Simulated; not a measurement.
Pu, configuration [Rn] 5f4 6d2 7s2 (not the ground configuration). Method: Dirac Kohn-Sham, PBE, spin-unpolarised, spherical densities, point nucleus; open shells fill j = l - 1/2 first; computed with a radial shooting solver on a logarithmic mesh with Libxc functionals.

Unscreened Slater integrals over Kohn-Sham orbitals (hartree). Large and small components are both included. Empty in this configuration: 5f7/2.

integral,value
"F0(6d3/2,6d3/2)",0.31807
"F2(6d3/2,6d3/2)",0.16235
"F0(6d3/2,7s1/2)",0.26383
"G2(6d3/2,7s1/2)",0.097815
"F0(6d3/2,5f5/2)",0.40224
"F2(6d3/2,5f5/2)",0.12854
"G1(6d3/2,5f5/2)",0.076183
"G3(6d3/2,5f5/2)",0.055954
"F0(6d3/2,6p3/2)",0.37987
"F2(6d3/2,6p3/2)",0.17647
"G1(6d3/2,6p3/2)",0.19748
"G3(6d3/2,6p3/2)",0.12233
"F0(6d3/2,5f7/2)",0.40059
"F2(6d3/2,5f7/2)",0.13117
"G3(6d3/2,5f7/2)",0.059253
"G5(6d3/2,5f7/2)",0.044096
"F0(7s1/2,7s1/2)",0.23638
"F0(7s1/2,5f5/2)",0.30033
"G3(7s1/2,5f5/2)",0.016791
"F0(7s1/2,6p3/2)",0.29059
"G1(7s1/2,6p3/2)",0.032282
"F0(7s1/2,5f7/2)",0.29962
"G3(7s1/2,5f7/2)",0.017877
"F0(5f5/2,5f5/2)",0.72065
"F2(5f5/2,5f5/2)",0.35617
"F4(5f5/2,5f5/2)",0.23164
"F0(5f5/2,6p3/2)",0.56980
"F2(5f5/2,6p3/2)",0.25010
"G2(5f5/2,6p3/2)",0.16266
"G4(5f5/2,6p3/2)",0.12034
"F0(5f5/2,5f7/2)",0.71103
"F2(5f5/2,5f7/2)",0.35081
"F4(5f5/2,5f7/2)",0.22795
"G2(5f5/2,5f7/2)",0.35039
"G4(5f5/2,5f7/2)",0.22773
"G6(5f5/2,5f7/2)",0.16677
"F0(6p3/2,6p3/2)",0.50368
"F2(6p3/2,6p3/2)",0.27480
"F0(6p3/2,5f7/2)",0.56539
"F2(6p3/2,5f7/2)",0.25157
"G2(6p3/2,5f7/2)",0.16832
"G4(6p3/2,5f7/2)",0.12376
"F0(5f7/2,5f7/2)",0.70175
"F2(5f7/2,5f7/2)",0.34588
"F4(5f7/2,5f7/2)",0.22460
"F6(5f7/2,5f7/2)",0.16441

Timing: the calculation behind this took 0.22 s on one thread of Arm Neoverse V2. The host was shared with other jobs, which can slow a run.
